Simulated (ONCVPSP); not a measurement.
## Transferability test, ONCV potential for Th (Z = 90)

ONCVPSP 4.0.1 input, shortened (lines: element, Z, core and valence counts, functional; n l f; lmax; l rc ep ncon nbas qcut; lloc lpopt rc5 dvloc0; l nproj debl; icmod fcfact rcfact), PBE, scalar-relativistic:

```
  Th 90.00   13    4        4      upf
    1    0    2.00
    2    0    2.00
    2    1    6.00
    3    0    2.00
    3    1    6.00
    3    2   10.00
    4    0    2.00
    4    1    6.00
    4    2   10.00
    4    3   14.00
    5    0    2.00
    5    1    6.00
    5    2   10.00
    6    0    2.00
    6    1    6.00
    6    2    2.00
    7    0    2.00
    3
    0    2.60    0.00    3    6    4.30
    1    2.10    0.00    4    8    3.80
    2    3.30    0.00    4    9    5.70
    3    2.10    0.46    4    8    5.10
    3    5    2.10    0.00
    0    2    4.00
    1    3    2.10
    2    2    3.30
    3    0    1.10
    3    4.25    1.30
```

In the f channel the program set the typed energies aside and used -0.140 Ha.

Energies are relative to the spin-unpolarised reference configuration 6s2 6p6 6d2 7s2; without spin polarisation the order of configurations can differ from experiment.

```tsv
valence configuration	charge	ΔE all-electron (eV)	error AE − PS (meV)
6s2 6p6 6d2 7s1	+1	6.886	-5.2
6s2 6p6 6d2 7s0	+2	19.070	-21
6s2 6p6 6d2 7s0 7p1	+1	10.900	-13
```

Problem. What are ΔE and the potential's error for 6s2 6p6 6d1 7s0?

Solution. ΔE = 37.888 eV all-electron; the error (AE − PS) is -10 meV.

Levels in the configuration 6s2 6p6 6d2 7s1:

| level | all-electron (eV) | pseudo (eV) |
| --- | --- | --- |
| 6s | -51.901 | -51.954 |
| 6p | -29.331 | -29.336 |
| 6d | -8.652 | -8.646 |
| 7s | -9.457 | -9.464 |

Note: ghosts flagged at negative energy: s at -122.2 eV; GHOST(+) flagged for d at 64.1 eV. A true bound ghost makes a file unfit for plane-wave use.

Cost: the ONCVPSP run behind this took 4.8 s of wall time on one thread (processor not recorded).
